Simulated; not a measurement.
Start from `C[SiH2][SiH](F)F` and change one atom or group to get `C=C[SiH](F)F`.

PBE0-D4/def2-TZVP geometries, multiplicity 1. Each molecule was computed in one conformer, which needn't be the lowest.

| property | `C[SiH2][SiH](F)F` |
| --- | --- |
| zero-point energy (PBE0-D4/def2-TZVP) / kJ/mol | 180.6 |
| HOMO energy (ωB97M-V/def2-TZVPP) / eV | -10.30 |
| size of the dipole moment (ωB97M-V/def2-TZVPP) / D | 1.80 |
| HOMO energy (PBE0/def2-TZVPP) / eV | -8.23 |
| size of the dipole moment (PBE/def2-TZVPP) / D | 1.72 |
| LUMO energy (PBE0/def2-TZVPP) / eV | -0.40 |

Task: Give the same properties after the change, and the shifts. (Best estimate.)

Result: the program gave:
| property | `C=C[SiH](F)F` | shift |
| --- | --- | --- |
| zero-point energy (PBE0-D4/def2-TZVP) / kJ/mol | 151.2 | -29.4 |
| HOMO energy (ωB97M-V/def2-TZVPP) / eV | -10.87 | -0.57 |
| size of the dipole moment (ωB97M-V/def2-TZVPP) / D | 2.15 | 0.35 |
| HOMO energy (PBE0/def2-TZVPP) / eV | -8.61 | -0.38 |
| size of the dipole moment (PBE/def2-TZVPP) / D | 2.07 | 0.35 |
| LUMO energy (PBE0/def2-TZVPP) / eV | -1.04 | -0.64 |

With PBE0 the HOMO falls by 0.38 eV and the LUMO falls by 0.64 eV, so the gap narrows by about 0.26 eV. PBE moves the HOMO by -0.48 eV and ωB97M-V by -0.57 eV. The zero-point energy changes by -29.4 kJ/mol with -6 modes. Dipoles are sizes alone; their direction can turn.

Positive LUMOs are unbound, so they and the gaps depend on the basis.

Wall times of runs on species here (9 to 11 atoms): PBE0-D4/def2-TZVPP single point (2 runs), 1.4 to 4.4 s each; B97M-V/def2-TZVPP single point (2 runs), 3 to 14 s each; PBE0-D4/def2-TZVP relaxation (2 runs), 9.5 to 66 s each; PBE0-D4/def2-TZVP vibrational analysis (2 runs), 64 s to 3.5 min each. They ran on 2 to 4 threads of AMD EPYC 9R45 (where recorded). Some hosts were shared with other jobs. The program was a development build.
